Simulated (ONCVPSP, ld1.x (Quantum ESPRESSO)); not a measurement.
## Pseudopotentials across the periodic table

Generated with ld1.x 7.5 (TM, RRKJ, ultrasoft, PAW), atompaw 4.2 or ONCVPSP 4.0.1. The cutoff is in Ry: for ld1.x and atompaw files where the sum of valence levels is converged to 10 mRy in a Bessel basis, for ONCV files where the hardest occupied wave has 1 mHa per electron of residual kinetic energy. The error is the largest all-electron minus pseudo excitation energy over each file’s own test configurations (ionisations up to +4, promotions, holes and added fractions of an electron), all of which were solved. The labels leave out finer settings (local radius, basis sizes, second energies), which also bear on the numbers. Spin-polarised tests are not counted. The rows are a selection from randomly drawn settings: files with unsolved tests, undetermined cutoffs or missed reference levels are left out.

A true bound ghost makes a file unfit for plane-wave use even where its test errors are small: the radial tests pick states by their node count and pass the ghost by.

```tsv
element	potential	cutoff (Ry)	largest error (meV)	bound ghosts
Si	ONCV, BLYP, scalar-relativistic, rc 1.00/0.66 (sp), local smoothed, core correction no, reference 2s2 2p6 3s2, qcut 13.9/12.4, projectors 2/2	1206	-7.9	none
Co	TM, LDA (PZ), scalar-relativistic, rc 1.95/0.85/0.90 (spd), local p, core correction no, reference 3p6 3d6 4s0 4p0	230	+127	s
Ge	ONCV, PBE, fully relativistic, rc 1.50/1.25/0.60 (spd), local smoothed, core correction no, reference 3d10 4s2, qcut 5.3/6.6/18.6, projectors 2/1/2	1356	+58	s, p3/2, p1/2
Rh	ONCV, PBEsol, scalar-relativistic, rc 2.85/1.20/1.35 (spd), local smoothed, core correction no, reference 4p6 4d8 5s1, qcut 2.8/5.6/7.6, projectors 2/1/2	219	-11	s
In	TM, LDA (PZ), scalar-relativistic, rc 1.90/3.00 (sp), local p, core correction yes, reference 5s2 5p1	18	-186	none
```

Q: Fill in the row for Sr: ONCV, LDA (Perdew-Zunger), scalar-relativistic, rc 2.25/2.20/2.35 (spd), local smoothed, core correction no, reference 4s2 4p6 5s1.5, qcut 5.8/6.8/3.9, projectors 2/2/3.

A: cutoff 23 Ry, largest error +2.9 meV, bound ghosts: none.

Q: Fill in the row for Hg: ONCV, PBE, scalar-relativistic, rc 1.35/1.30/1.50 (spd), local smoothed, core correction yes, reference 5s2 5p6 5d10, qcut 7.1/10.1/6.4, projectors 2/3/2.

A: cutoff 74 Ry, largest error -9.5 meV, bound ghosts: none.

Q: Fill in the row for Am: ONCV, PBE, scalar-relativistic, rc 2.25/1.95/1.40/1.05 (spdf), local smoothed, core correction yes, reference 5d10 5f6 6s2 6p6 6d1 7s2, qcut 5.1/4.6/11.3/10, projectors 3/2/2/3.

A: cutoff 311 Ry, largest error -48 meV, bound ghosts: s, p, f.

Time and hardware: 8 timed runs behind this took 2.9 to 6.6 s of wall time each (median 4.3 s), on one thread (processor not recorded).
